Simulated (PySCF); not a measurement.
# Computed structure and properties of AcH3(H2O)

System: AcH3(H2O) (singlet); start: template (Cs). Method: PySCF 2.14.0, RKS PBE0, Ac Stuttgart RSC 1997 with ECP60, H def2-SVP, O def2-SVP; non-relativistic Hamiltonian with scalar-relativistic core potentials where named; density fitting; no spin-orbit coupling.

Input of the relaxation:

```python
mol = gto.M(atom='''
Ac     0.10666    -0.10666     0.10666
H      1.46346     1.25014     1.46346
H     -1.25014    -1.46346     1.46346
H      1.46346    -1.46346    -1.25014
O     -1.40024     1.40024    -1.40024
H     -1.74084     2.28534    -1.19634
H     -1.74084     1.19634    -2.28534''',
    basis={'Ac': 'Stuttgart RSC 1997', 'H': 'def2-SVP', 'O': 'def2-SVP'},
    ecp={'Ac': 'Stuttgart RSC 1997'},
    charge=0, spin=0)
mf = dft.RKS(mol, xc='PBE0')
mf.grids.atom_grid = (50, 194)  # f atoms: unpruned, at least (60, 302)
mf = mf.density_fit()  # fitting sets: Ac AutoAux, H def2-universal-JKFIT, O def2-universal-JKFIT
mf.conv_tol = 1e-08; mf.max_cycle = 55
mf.kernel(dm0)  # dm0: converged density of the start geometry
# quasi-Newton relaxation in Cartesian coordinates to a largest gradient under 0.00045 Eh/bohr, steps kept in the point group
```

Run from Python with OMP_NUM_THREADS=2; the lines above give its settings. Where DIIS fails, smearing, a level shift and second-order steps follow.
It took 54 s on 2 threads of Intel(R) Xeon(R) Platinum 8488C (Sapphire Rapids), on a shared host, from the converged density of the start.

Course of the relaxation:

```json
{"step": "0", "energy above end (eV)": "0.1925", "largest force component within the symmetry (eV/Å)": "0.773"}
{"step": "1", "energy above end (eV)": "0.0920", "largest force component within the symmetry (eV/Å)": "0.533"}
{"step": "2", "energy above end (eV)": "0.0018", "largest force component within the symmetry (eV/Å)": "0.042"}
{"step": "3", "energy above end (eV)": "0.0010", "largest force component within the symmetry (eV/Å)": "0.051"}
{"step": "4", "energy above end (eV)": "0.0004", "largest force component within the symmetry (eV/Å)": "0.035"}
{"step": "5", "energy above end (eV)": "0.0001", "largest force component within the symmetry (eV/Å)": "0.014"}
{"step": "6", "energy above end (eV)": "0.0000", "largest force component within the symmetry (eV/Å)": "0.007"}
```

Relaxed geometry (Cs):

```xyz
7

Ac    0.1675   -0.1678    0.1678
H     1.3683    1.2400    1.3904
H    -1.2125   -1.3930    1.3930
H     1.3683   -1.3904   -1.2400
O    -1.3835    1.3733   -1.3733
H    -1.7033    2.2632   -1.1731
H    -1.7033    1.1731   -2.2632
```

| contact | Å |
| --- | --- |
| Ac1–H2 (H) | 2.218 |
| Ac1–H3 (H) | 2.215 |
| Ac1–H4 (H) | 2.218 |
| Ac1–O5 (H2O) | 2.675 |

On the finer grid (75, 302):

- HOMO: -5.86 eV
- LUMO: -1.44 eV
- Dipole about the centre of mass: 8.26 D
- Set of Mulliken populations of Ac1 outside the core potential: s 4.67, p 12.34, d 11.35, f 0.19
- D3(BJ) dispersion energy (not in the energies): -0.091 eV

| atom | Mulliken (e) | Löwdin (e) | spin (e) |
| --- | --- | --- | --- |
| Ac1 | 0.45 | 0.21 | 0.00 |
| H2 | -0.21 | -0.17 | 0.00 |
| H3 | -0.21 | -0.17 | 0.00 |
| H4 | -0.21 | -0.17 | 0.00 |
| O5 | -0.29 | 0.03 | 0.00 |
| H6 | 0.23 | 0.14 | 0.00 |
| H7 | 0.23 | 0.14 | 0.00 |

On the grid (50, 194), as all that follows. Harmonic modes: a minimum within the noise of the softest modes; lowest 46 cm⁻¹ (negative: unstable), highest 3928 cm⁻¹, zero-point energy 0.977 eV.

Taking off one H (charge -1, singlet; the rest: singlet) in vacuum, both parts rigid, costs 8.46 eV; the small basis without counterpoise inflates it. Most of it is the attraction of opposite charges; other ways to part are cheaper, and one spin state was tried for the rest.

Rigid scan of H along the line from its metal:

```tsv
distance to H2 (Å)	energy (eV)
1.92	0.376
2.02	0.150
2.12	0.033
2.22	0.000
2.32	0.028
2.42	0.101
2.62	0.335
2.92	0.791
3.32	1.430
3.82	2.145
```

Taking off one H2O (charge 0, singlet; the rest: singlet) in vacuum, both parts rigid, costs 1.15 eV; the small basis without counterpoise inflates it.

Rigid scan of H2O along the line from its metal:

distance to O5 (Å), energy (eV) and a bar:
```
     2.37      0.258 ###########
     2.47      0.097 ####
     2.57      0.020 #
     2.67      0.000 
     2.77      0.016 #
     2.87      0.055 ##
     3.07      0.164 #######
     3.37      0.341 ##############
     3.77      0.540 ######################
     4.27      0.721 ##############################
```

One start shape was tried, so this needn't be the lowest isomer.
